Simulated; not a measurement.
Diborane 1,1-di Et (C₄H₁₄B₂). Charge 0, multiplicity 1. Geometry B3LYP-D4/def2-SVP, basis def2-TZVP.

```json
{"run": "A", "HOMO (eV)": "-8.35", "LUMO (eV)": "-0.38"}
{"run": "B", "HOMO (eV)": "-6.96", "LUMO (eV)": "-1.27"}
{"run": "C", "HOMO (eV)": "-7.01", "LUMO (eV)": "-1.37"}
{"run": "D", "HOMO (eV)": "-7.28", "LUMO (eV)": "-1.03"}
{"run": "E", "HOMO (eV)": "-9.68", "LUMO (eV)": "0.71"}
```

Another isomer (singlet) lies 0.91 eV lower at PBE0-D4/def2-TZVP; other spin states weren't run for this one.

**Question.** The runs used BHLYP, PBE, PBE0, r2SCAN, revPBE. Estimate which is which.

**Answer.** A PBE0 (25 % exact exchange); B revPBE (0 % exact exchange); C PBE (0 % exact exchange); D r2SCAN (0 % exact exchange); E BHLYP (50 % exact exchange). Exact exchange lowers occupied and raises empty levels; among semilocal functionals meta-GGAs tend to open the gap a little, and such runs are hard to tell apart. The gap grows from 5.64 eV (PBE) to 10.38 eV (BHLYP).

Cost: 5 timed runs behind this (inputs of 20 atoms) needed 2.8 to 7 s of wall time each (median 4.5 s), on 4 threads of Intel Xeon at 2.8 GHz. For example: PBE0-D4/def2-TZVP single point, 7 s. The hosts were shared, so the times are rough. The program was a development build.
